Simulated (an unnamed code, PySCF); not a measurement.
diboron tetrachloride (B2Cl4), singlet, geometry from GFN2-xTB. Base run: PySCF with CASSCF(6,6)/STO-3G.

Input for PySCF:
```python
from pyscf import gto, scf, mcscf
import numpy

mol = gto.Mole()
mol.atom = '''
    Cl   -1.70370372   -1.22468155    0.90502736
    B    -0.84489630   -0.08721974   -0.05878929
    Cl   -1.77666816    0.86539826   -1.14719741
    B     0.84489630    0.08721974    0.05878929
    Cl    1.91746002   -0.83609144   -0.91968689
    Cl    1.56291186    1.19537473    1.16185695
'''
mol.basis = 'sto-3g'
mol.verbose = 4
mol.build()

mf = scf.RHF(mol)
mf.kernel()
mc = mcscf.CASSCF(mf, 6, 6)
mc.fix_spin_(ss=0.0)
mc.kernel()
occ = numpy.linalg.eigvalsh(mc.fcisolver.make_rdm1(mc.ci, mc.ncas, mc.nelecas))[::-1]
ss = mc.fcisolver.spin_square(mc.ci, mc.ncas, mc.nelecas)[0]
print('natural occupations', occ.round(4), ' <S^2>', round(ss, 4))
```

Programs used: unnamed code, PySCF; a row that names a program was run with it.

Variants of this job, named by their change:

```tsv
change	ΔE vs base (mEh)	natural occupations	<S^2> of the state	outcome
base	0.000	1.99 1.99 1.98 0.02 0.01 0.01	0.00	converged
code = unnamed	-3.191	-	-	converged
state_average = 2 states	11.632	-	-	converged
code = unnamed; correction = SC-NEVPT2, all electrons	-76.979	-	-	converged
solver = newton	[?]	1.99 1.99 1.98 0.02 0.01 0.01	0.00	converged
correction = SC-NEVPT2	-76.764	1.99 1.99 1.98 0.02 0.01 0.01	0.00	converged
active space = 8 electrons, 7 orbitals	-	-	-	not converged
orbitals = fixed (CASCI)	32.340	2.00 2.00 2.00 0.00 0.00 0.00	0.00	converged
conv_tol = 1e-5	0.003	1.99 1.99 1.98 0.02 0.01 0.01	0.00	converged
active space = 6 electrons, 7 orbitals	[?]	[?]	0.00	converged
active space = 6 electrons, 8 orbitals	[?]	[?]	0.00	converged
```

Task: What belongs in the gaps?

Result: 
- solver = newton, ΔE vs base (mEh): 7.410
- active space = 6 electrons, 7 orbitals, ΔE vs base (mEh): -5.185
- active space = 6 electrons, 7 orbitals, natural occupations: 1.99 1.98 1.98 0.02 0.02 0.01 0.00
- active space = 6 electrons, 8 orbitals, ΔE vs base (mEh): -6.492
- active space = 6 electrons, 8 orbitals, natural occupations: 1.99 1.98 1.98 0.02 0.02 0.01 0.00 0.00

Active orbitals are taken around the Fermi level unless the row says otherwise; CASSCF can end in different local minima, and two programs can end on different orbitals. State-averaged rows give the lowest state.
